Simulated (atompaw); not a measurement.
**Building the PAW (atompaw) potential for arsenic (PBE, scalar-relativistic).**

The input file (atompaw 4.2.0.5):

```
As 33
GGA-PBE scalarrelativistic loggrid 1500 logderivrange -7 5 301
4 4 3 0 0 0
4 1 1
0 0 0
c
c
c
v
c
c
v
v
2
1.45 1.10 1.00 1.25
y
-2
n
y
-0.2
n
y
-3.6
n
custom polynom2 7 10 vanderbiltortho besselshape
bessel
1.45
1.35
1.45
1.45
1.45
1.25
PWSCFOUT
UPFDX 0.0125d0 UPFXMIN -7.d0 UPFZMESH 33.d0
END
```

Command:

```bash
atompaw < As.input > As.log
```

The program printed (summary file):

```
Completed calculations for As (AE)

 Exchange-correlation type: GGA, Perdew-Burke-Ernzerhof

 Radial integration grid is logarithmic
 r0 =   2.5579037E-04 h =   8.4410822E-03   n =      1500 rmax =   8.0000000E+01

 Scalar relativistic calculation

 AEatom converged in  29 iterations
   nz     =  33.00
   delta  =       5.825245768193E-17

 All Electron Orbital energies:
  n  l      occupancy      energy
  1  0      2.0000000E+00 -8.6296489E+02
  2  0      2.0000000E+00 -1.1085215E+02
  3  0      2.0000000E+00 -1.5556978E+01
  4  0      2.0000000E+00 -2.4583655E+00
  2  1      6.0000000E+00 -9.7396263E+01
  3  1      6.0000000E+00 -1.1394576E+01
  4  1      1.0000000E+00 -1.6661391E+00
  3  2      1.0000000E+01 -4.5523898E+00

 Total energy
   Total                    :    -4519.62364683734631

 ---
 Completed calculations for As (SC)

 Exchange-correlation type: GGA, Perdew-Burke-Ernzerhof

 Radial integration grid is logarithmic
 r0 =   2.5579037E-04 h =   8.4410822E-03   n =      1500 rmax =   8.0000000E+01

 Scalar relativistic calculation

 SCatom converged in   1 iterations
   nz     =  33.00
   delta  =       8.157241113651E-17

 Valence Electron Orbital energies:
  n  l      occupancy      energy
   4  0      2.0000000E+00 -2.4583655E+00
   4  1      1.0000000E+00 -1.6661391E+00
   3  2      1.0000000E+01 -4.5523898E+00

 Total energy
   Total                    :    -4519.62364683576106
   Valence                  :     -354.41858551501502

 PAW parameters:
       lmax =            2
         rc =    1.4511256307929303
        irc =         1025
   rc_shape =    1.1075720284830379
    rc_vloc =    1.0008530161122575
    rc_core =    1.2571081397432471
   Vloc: truncated form - Vps(r)=A.sin(qr)/r for r<rc
   Projector type: improved polynomial pseudization + Vanderbilt ortho.
   Bessel compensation charge shape zeroed at   1.1076E+00

 Number of basis functions     6
 No.   n  nodes  l      Energy         Cp coeff         Occ
  1    4    3    0   -0.2458366E+01 -0.6955879E+03  0.2000000E+01
  2  999    4    0   -0.2000000E+01 -0.4952196E+03  0.0000000E+00
  3    4    2    1   -0.1666139E+01  0.4968809E+03  0.1000000E+01
  4  999    3    1   -0.2000000E+00  0.1471052E+03  0.0000000E+00
  5    3    0    2   -0.4552390E+01 -0.2202130E+01  0.1000000E+02
  6  999    1    2   -0.3600000E+01 -0.4319650E+00  0.0000000E+00

 Eigenvalues of overlap operator (in the basis of projectors):
    1        2.03085135E-01
    2        1.04032714E+00
    3        1.37743652E+01
    4        2.20338768E+03
    5        3.03753318E+03
    6        4.68839692E+05

 Orbital leakage outside PAW augmentation regions
   orb  is_core?  %out_of_sphere
   1 0    T           0.00
   2 0    T           0.00
   3 0    T           0.27
   4 0    F          70.11
   2 1    T           0.00
   3 1    T           0.61
   4 1    F          82.58
   3 2    F           3.35

 Summary of PAW energies
   Total valence energy     :   -354.33843744123271
   Smooth energy            :     63.26952476269594
   One center               :   -417.60796220392865
   Smooth kinetic           :     13.42564599985872
   Vloc energy              :      0.10873558594364
   Smooth exch-corr         :     -5.83459694570107
   One-center xc            :   -160.25631025840366
```

Note: ghost state, extra bound levels that the all-electron valence spectrum of the same l lacks: p at -53.1 eV. A true bound ghost makes a file unfit for plane-wave use.

The run took about 3.1 s on one core of a shared server CPU.
